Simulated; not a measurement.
Values are calculated unless marked as measured or tabulated.
Exchange energies: the exact (Fock) value of the Kohn-Sham orbitals and density-functional approximations, in hartree. Species: Pa29+ [Kr] 4d10 4f14 5s2; Kr [Kr]. Level of theory: non-relativistic Kohn-Sham, exchange-only B88, spin-polarised, spherical densities, point nucleus (a radial shooting solver on a logarithmic mesh with Libxc functionals). Every spin shell is full or empty, so the densities are truly spherical. Functionals are evaluated on that one density, not self-consistently.

| functional | Pa29+ | Kr |
|---|---|---|
| exact | -394.478 | -93.7211 |
| LDA | -379.18 | -88.559 |
| PBE | -392.91 | -93.351 |
| PBEsol | -387.21 | -91.374 |
| PW91 | -394.38 | -93.758 |
| OPTX | -402.20 | -94.556 |
| WC | -391.71 | -92.834 |
| AM05 | -380.16 | -88.971 |
| SOGGA | -387.16 | -91.359 |
| EV93 | -392.77 | -93.709 |
| TPSS | -392.52 | -93.638 |
| revTPSS | -390.69 | -92.981 |
| SCAN | -394.32 | -93.974 |
| r2SCAN | -393.43 | -93.721 |
| Tao-Mo | -390.93 | -93.114 |
| MVS | -394.43 | -93.781 |

Timing: of two timed runs behind this, the shorter needed 0.25 s of wall time and the longer 0.32 s, on one thread (processor not recorded).
